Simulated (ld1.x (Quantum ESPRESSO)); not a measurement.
**Pseudopotential generation for Ag (Z = 47): PAW, LDA (PZ), scalar-relativistic.**

The input file (ld1.x (Quantum ESPRESSO) 7.5):

```
&input
   title='Ag', zed=47., rel=1, dft='PZ', iswitch=3,
   config='[Kr] 4d10 5s1 5p0',
   nld=3, rlderiv=4.25, eminld=-3.0, emaxld=5.0, deld=0.02
 /
 &inputp
   pseudotype=3, lpaw=.true., tm=.true., lloc=-1, rcloc=1.95,
   nlcc=.true., new_core_ps=.true.,
   which_augfun='PSQ', rmatch_augfun_nc=.true.,
   file_pseudopw='Ag.UPF', file_wfcaegen='ae.wfc', file_wfcncgen='nc.wfc', file_beta='beta', file_chi='chi', file_wfcusgen='us.wfc'
 /
6
5S  1  0   1.00   0.00  2.25  2.45  0.0
5S  1  0   0.00   0.65  2.25  2.45  0.0
5P  2  1   0.00   0.00  3.45  3.90  0.0
5P  2  1   0.00   0.75  3.45  3.90  0.0
4D  3  2  10.00   0.00  1.85  2.25  0.0
4D  3  2   0.00  -0.25  1.85  2.25  0.0
 &test
   configts(1)='4d10 5s1 5p0'
 /
```

Command:

```bash
ld1.x < Ag.in > Ag.out
```

Resulting log (shortened: banner, matrices, multipoles, cross overlaps and the repeated all-electron block are left out):

```
Program LD1 v.7.5
     --------------------------- All-electron run ----------------------------

     Ag
     scalar relativistic calculation

     atomic number is 47.00
     dft =PZ   lsd =0 sic =0 latt =0  beta=0.20 tr2=1.0E-14
     Exchange-correlation= PZ
                           (   1   1   0   0   0   0   0)
     mesh =1237 r(mesh) =  99.46963 a.u. xmin = -7.00 dx = 0.01250
     1 Ry =  13.60569312 eV, c = 137.03599908

     n l     nl                  e(Ry)          e(Ha)          e(eV)
     1 0     1S 1( 2.00)     -1859.4430      -929.7215    -25299.0107
     2 0     2S 1( 2.00)      -273.8453      -136.9226     -3725.8549
     2 1     2P 1( 6.00)      -245.7942      -122.8971     -3344.2009
     3 0     3S 1( 2.00)       -50.1688       -25.0844      -682.5811
     3 1     3P 1( 6.00)       -40.9552       -20.4776      -557.2232
     4 0     4S 1( 2.00)        -6.9881        -3.4940       -95.0778
     4 1     4P 1( 6.00)        -4.3120        -2.1560       -58.6672
     3 2     3D 1(10.00)       -26.3791       -13.1895      -358.9056
     4 2     4D 1(10.00)        -0.5631        -0.2816        -7.6619
     5 0     5S 1( 1.00)        -0.3469        -0.1734        -4.7197
     5 1     5P 1( 0.00)        -0.0622        -0.0311        -0.8460

     final scf error:  8.3E-15 reached in  23 iterations

     Etot =  -10622.264787 Ry,   -5311.132394 Ha, -144523.274964 eV

     Ekin =   11032.502409 Ry,    5516.251205 Ha,  150104.842159 eV
     Encl =  -25685.709504 Ry,  -12842.854752 Ha, -349471.881153 eV
     Eh   =    4319.191280 Ry,    2159.595640 Ha,   58765.591092 eV
     Exc  =    -288.248972 Ry,    -144.124486 Ha,   -3921.827063 eV

     normalization and overlap integrals

     s(1S/1S) =  1.000000  <r> =   0.0311  <r2> =    0.0013  r(max) =   0.0202
     s(2S/2S) =  1.000000  <r> =   0.1351  <r2> =    0.0215  r(max) =   0.1136
     s(2P/2P) =  1.000000  <r> =   0.1177  <r2> =    0.0169  r(max) =   0.0907
     s(3S/3S) =  1.000000  <r> =   0.3692  <r2> =    0.1559  r(max) =   0.3328
     s(3P/3P) =  1.000000  <r> =   0.3681  <r2> =    0.1574  r(max) =   0.3246
     s(4S/4S) =  1.000000  <r> =   0.9111  <r2> =    0.9421  r(max) =   0.8186
     s(4P/4P) =  1.000000  <r> =   1.0003  <r2> =    1.1495  r(max) =   0.8714
     s(3D/3D) =  1.000000  <r> =   0.3460  <r2> =    0.1427  r(max) =   0.2725
     s(4D/4D) =  1.000000  <r> =   1.4215  <r2> =    2.5216  r(max) =   1.0381
     s(5S/5S) =  1.000000  <r> =   3.1080  <r2> =   11.2353  r(max) =   2.4902
     s(5P/5P) =  1.000000  <r> =   4.9934  <r2> =   30.3767  r(max) =   3.6688

     ------------------------ End of All-electron run ------------------------

     --------------------- Generating PAW atomic setup --------------------

      Generating local potential from pseudized AE potential:
      Matching radius rcloc =   1.9500

      Local pseudo, rcloc= 1.964 Estimated cut-off energy=     6.54 Ry

      Computing core charge for nlcc:

       r > 0.79 : true rho core
      Core charge pseudized with two Bessel functions
      Integrated core pseudo-charge :  12.00
      Wfc-us  5S rcutus= 2.459  Estimated cut-off energy=     7.32 Ry
      Wfc-us  5S rcutus= 2.459  Estimated cut-off energy=     9.05 Ry
      Wfc-us  5P rcutus= 3.857  Estimated cut-off energy=     5.06 Ry
      Wfc-us  5P rcutus= 3.857  Estimated cut-off energy=     8.42 Ry
      Wfc-us  4D rcutus= 2.225  Estimated cut-off energy=    23.91 Ry
      Wfc-us  4D rcutus= 2.225  Estimated cut-off energy=    28.67 Ry

     Required augmentation: PSQ   radius:    3.900000

     Q pseudized with Bessel functions
     Expected ecutrho=     121.3588 due to l1=  2   l2=  2

     Estimated PAW energy = -345.245850 Ryd

     ------------------- End of pseudopotential generation -------------------

     Computing logarithmic derivative in   4.23601
     Computing logarithmic derivative in   4.23601
     Computing the partial wave expansion
     R is outside the sphere for l=    0 j= 0.00
     R is outside the sphere for l=    0 j= 0.00
     R is outside the sphere for l=    1 j= 0.00
     R is outside the sphere for l=    1 j= 0.00
     R is outside the sphere for l=    2 j= 0.00
     R is outside the sphere for l=    2 j= 0.00

     ---------------------- Testing the pseudopotential ----------------------

     Ag
     scalar relativistic calculation

     atomic number is 47.00   valence charge is 11.00
     dft = SLA  PZ   NOGX NOGC   lsd =0 sic =0 latt =0  beta=0.20 tr2=1.0E-14
     mesh =1237 r(mesh) =  99.46963 xmin = -7.00 dx = 0.01250

     n l     nl             e AE (Ry)        e PS (Ry)    De AE-PS (Ry)
     3 2     4D   1(10.00)       -0.56314       -0.56314        0.00000
     1 0     5S   1( 1.00)       -0.34689       -0.34689        0.00000
     2 1     5P   1( 0.00)       -0.06218       -0.06218        0.00000

     eps = 1.4E-16  iter =  4

     Etot =  -10622.264787 Ry,   -5311.132394 Ha, -144523.274964 eV
     Etotps =  -345.245855 Ry,    -172.622928 Ha,   -4697.309160 eV

     Ekin =     157.285472 Ry,      78.642736 Ha,    2139.977862 eV
     Encl =    -286.488812 Ry,    -143.244406 Ha,   -3897.878861 eV
     Ehrt =      72.206453 Ry,      36.103227 Ha,     982.418845 eV
     Ecxc =    -288.248968 Ry,    -144.124484 Ha,   -3921.827007 eV
     (Ecc =     -22.331278 Ry,     -11.165639 Ha,    -303.832513 eV)

     ---------------------- End of pseudopotential test ----------------------
```

Generation and configuration tests took about 2.8 s on one core of a shared server CPU.

Transferability test of the new file with ld1.x, input:

```
&input
   title='Ag', zed=47., rel=1, dft='PZ', iswitch=2,
   config='[Kr] 4d10 5s1 5p0'
 /
 &test
   file_pseudo='Ag.UPF', nconf=10,
   configts(1)='4d10 5s1 5p0',
   configts(2)='4d10 5s0 5p0',
   configts(3)='4d9 5s0 5p0',
   configts(4)='4d8 5s0 5p0',
   configts(5)='4d7 5s0 5p0',
   configts(6)='4d10 5s0.5 5p0',
   configts(7)='4d9 5s2 5p0',
   configts(8)='4d9 5s1 5p0',
   configts(9)='4d10 5s1 5p0', lsdts(9)=1,
   configts(10)='4d9 5s0 5p0', lsdts(10)=1
 /
```

```bash
ld1.x < Ag.test.in > Ag.test.out
```

Pseudopotential blocks of its output, shortened (energy terms left out; the distinct warnings before each block abridged to one line each):

```
     ---------------------- Testing the pseudopotential ----------------------

     n l     nl             e AE (Ry)        e PS (Ry)    De AE-PS (Ry)
     3 2     4D   1(10.00)       -0.56314       -0.56314        0.00000
     1 0     5S   1( 1.00)       -0.34689       -0.34689        0.00000
     2 1     5P   1( 0.00)       -0.06218       -0.06218        0.00000

     eps = 1.4E-16  iter =  4

     Etot =  -10622.264787 Ry,   -5311.132394 Ha, -144523.274964 eV
     Etotps =  -345.245855 Ry,    -172.622928 Ha,   -4697.309160 eV

     ---------------------- End of pseudopotential test ----------------------

          ---------------------- Testing the pseudopotential ----------------------

     n l     nl             e AE (Ry)        e PS (Ry)    De AE-PS (Ry)
     3 2     4D   1(10.00)       -1.17004       -1.16931       -0.00073
     1 0     5S   1( 0.00)       -0.85449       -0.85488        0.00038
     2 1     5P   1( 0.00)       -0.47182       -0.47212        0.00031

     eps = 1.8E-16  iter =  7

     Etot =  -10621.669280 Ry,   -5310.834640 Ha, -144515.172680 eV
     Etotps =  -344.650088 Ry,    -172.325044 Ha,   -4689.203328 eV
     dEtot_ae =       0.595507 Ry
     dEtot_ps =       0.595768 Ry,   Delta E=      -0.000261 Ry

     ---------------------- End of pseudopotential test ----------------------

          ---------------------- Testing the pseudopotential ----------------------

     n l     nl             e AE (Ry)        e PS (Ry)    De AE-PS (Ry)
     3 2     4D   1( 9.00)       -2.14230       -2.15267        0.01037  !
     1 0     5S   1( 0.00)       -1.55325       -1.55439        0.00114
     2 1     5P   1( 0.00)       -1.06460       -1.06671        0.00212

     eps = 2.1E-17  iter =  9

     Etot =  -10620.024170 Ry,   -5310.012085 Ha, -144492.789810 eV
     Etotps =  -343.001075 Ry,    -171.500537 Ha,   -4666.767361 eV
     dEtot_ae =       2.240618 Ry
     dEtot_ps =       2.244781 Ry,   Delta E=      -0.004163 Ry

     ---------------------- End of pseudopotential test ----------------------

          Warning: n=3, l=2 expected 0 nodes, found 1
     ---------------------- Testing the pseudopotential ----------------------

     n l     nl             e AE (Ry)        e PS (Ry)    De AE-PS (Ry)
     3 2     4D   1( 8.00)       -3.23155       -3.26799        0.03645  !
     1 0     5S   1( 0.00)       -2.33385       -2.34264        0.00879  !
     2 1     5P   1( 0.00)       -1.75179       -1.78005        0.02825  !

     eps = 2.5E-16  iter =  9

     Etot =  -10617.346336 Ry,   -5308.673168 Ha, -144456.356023 eV
     Etotps =  -340.300894 Ry,    -170.150447 Ha,   -4630.029531 eV
     dEtot_ae =       4.918451 Ry
     dEtot_ps =       4.944962 Ry,   Delta E=      -0.026510 Ry

     ---------------------- End of pseudopotential test ----------------------

          Warning: n=2, l=1 expected 0 nodes, found 1
     ---------------------- Testing the pseudopotential ----------------------

     n l     nl             e AE (Ry)        e PS (Ry)    De AE-PS (Ry)
     3 2     4D   1( 7.00)       -4.41766       -4.49751        0.07985  !
     1 0     5S   1( 0.00)       -3.18314       -3.23728        0.05414  !
     2 1     5P   1( 0.00)       -2.51592       -2.67099        0.15506  !

     eps = 2.1E-16  iter =  9

     Etot =  -10613.529738 Ry,   -5306.764869 Ha, -144404.428560 eV
     Etotps =  -336.427062 Ry,    -168.213531 Ha,   -4577.323361 eV
     dEtot_ae =       8.735050 Ry
     dEtot_ps =       8.818794 Ry,   Delta E=      -0.083744 Ry

     ---------------------- End of pseudopotential test ----------------------

          ---------------------- Testing the pseudopotential ----------------------

     n l     nl             e AE (Ry)        e PS (Ry)    De AE-PS (Ry)
     3 2     4D   1(10.00)       -0.85461       -0.85426       -0.00035
     1 0     5S   1( 0.50)       -0.59305       -0.59319        0.00014
     2 1     5P   1( 0.00)       -0.25696       -0.25707        0.00010

     eps = 8.5E-16  iter =  9

     Etot =  -10622.030652 Ry,   -5311.015326 Ha, -144520.089397 eV
     Etotps =  -345.011643 Ry,    -172.505821 Ha,   -4694.122536 eV
     dEtot_ae =       0.234135 Ry
     dEtot_ps =       0.234213 Ry,   Delta E=      -0.000078 Ry

     ---------------------- End of pseudopotential test ----------------------

          ---------------------- Testing the pseudopotential ----------------------

     n l     nl             e AE (Ry)        e PS (Ry)    De AE-PS (Ry)
     3 2     4D   1( 9.00)       -0.79894       -0.80552        0.00657  !
     1 0     5S   1( 2.00)       -0.42930       -0.42915       -0.00015
     2 1     5P   1( 0.00)       -0.10106       -0.10083       -0.00023

     eps = 5.4E-15  iter = 23

     Etot =  -10621.973687 Ry,   -5310.986843 Ha, -144519.314345 eV
     Etotps =  -344.951629 Ry,    -172.475815 Ha,   -4693.306012 eV
     dEtot_ae =       0.291100 Ry
     dEtot_ps =       0.294226 Ry,   Delta E=      -0.003126 Ry

     ---------------------- End of pseudopotential test ----------------------

          ---------------------- Testing the pseudopotential ----------------------

     n l     nl             e AE (Ry)        e PS (Ry)    De AE-PS (Ry)
     3 2     4D   1( 9.00)       -1.43114       -1.43909        0.00795  !
     1 0     5S   1( 1.00)       -0.96659       -0.96687        0.00029
     2 1     5P   1( 0.00)       -0.55415       -0.55450        0.00035

     eps = 5.8E-16  iter = 10

     Etot =  -10621.281484 Ry,   -5310.640742 Ha, -144509.896446 eV
     Etotps =  -344.259263 Ry,    -172.129631 Ha,   -4683.885881 eV
     dEtot_ae =       0.983303 Ry
     dEtot_ps =       0.986593 Ry,   Delta E=      -0.003290 Ry

     ---------------------- End of pseudopotential test ----------------------

          ---------------------- Testing the pseudopotential ----------------------

     n l     nl             e AE (Ry)        e PS (Ry)    De AE-PS (Ry)
     3 2     4D   1( 5.00)       -0.56657       -0.56660        0.00003
     1 0     5S   1( 1.00)       -0.36526       -0.36524       -0.00002
     2 1     5P   1( 0.00)       -0.07487       -0.07488        0.00001
     3 2     4D   2( 5.00)       -0.55376       -0.55375       -0.00001
     1 0     5S   2( 0.00)       -0.32040       -0.32046        0.00005
     2 1     5P   2( 0.00)       -0.04264       -0.04265        0.00002

     eps = 6.6E-15  iter =  6

     Etot =  -10622.275730 Ry,   -5311.137865 Ha, -144523.423845 eV
     Etotps =  -345.256780 Ry,    -172.628390 Ha,   -4697.457793 eV
     dEtot_ae =      -0.010943 Ry
     dEtot_ps =      -0.010924 Ry,   Delta E=      -0.000018 Ry

     ---------------------- End of pseudopotential test ----------------------

          ---------------------- Testing the pseudopotential ----------------------

     n l     nl             e AE (Ry)        e PS (Ry)    De AE-PS (Ry)
     3 2     4D   1( 5.00)       -2.16493       -2.17527        0.01033  !
     1 0     5S   1( 0.00)       -1.56297       -1.56408        0.00111
     2 1     5P   1( 0.00)       -1.07095       -1.07328        0.00234
     3 2     4D   2( 4.00)       -2.11768       -2.12803        0.01035  !
     1 0     5S   2( 0.00)       -1.54267       -1.54384        0.00117
     2 1     5P   2( 0.00)       -1.05766       -1.05956        0.00190

     eps = 8.6E-17  iter =  9

     Etot =  -10620.035976 Ry,   -5310.017988 Ha, -144492.950448 eV
     Etotps =  -343.012879 Ry,    -171.506440 Ha,   -4666.927969 eV
     dEtot_ae =       2.228811 Ry
     dEtot_ps =       2.232976 Ry,   Delta E=      -0.004166 Ry

     ---------------------- End of pseudopotential test ----------------------
```
